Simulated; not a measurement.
Charge is removed step by step from the 6s1/2 level of At, starting from [Hg] 6p5. Method: Dirac Kohn-Sham, PBE, spin-unpolarised, spherical densities, point nucleus; open shells are shared between the two j in proportion to 2j + 1; computed with a radial shooting solver on a logarithmic mesh with Libxc functionals.

\begin{tabular}{lrrr}
removed (e) & E - E(0) (eV) & eigenvalue (eV) & E minus straight line (eV) \\ \hline
0 & 0.000 & -19.237 & 0.000 \\
0.125 & 2.474 & -20.357 & -0.511 \\
0.25 & 5.090 & -21.498 & -0.880 \\
0.375 & 7.850 & -22.657 & -1.105 \\
0.5 & 10.755 & -23.834 & -1.185 \\
0.625 & 13.809 & -25.029 & -1.116 \\
0.75 & 17.013 & -26.238 & -0.897 \\
0.875 & 20.369 & -27.463 & -0.525 \\
1 & 23.879 & -28.702 & 0.000 \\
\end{tabular}

Removing the whole electron costs 23.879 eV by Delta-SCF, against 19.237 eV from minus the eigenvalue at the starting occupation. Slater's transition state (half an electron removed) gives 23.834 eV. Integrating minus the eigenvalue over the occupation (Janak's theorem) gives 23.879 eV. The mean slope of the eigenvalue, de/dn, is 9.47 eV per electron.

Timing: 9 timed runs behind this needed 0.18 to 0.2 s of wall time each (median 0.2 s), on one thread (processor not recorded).
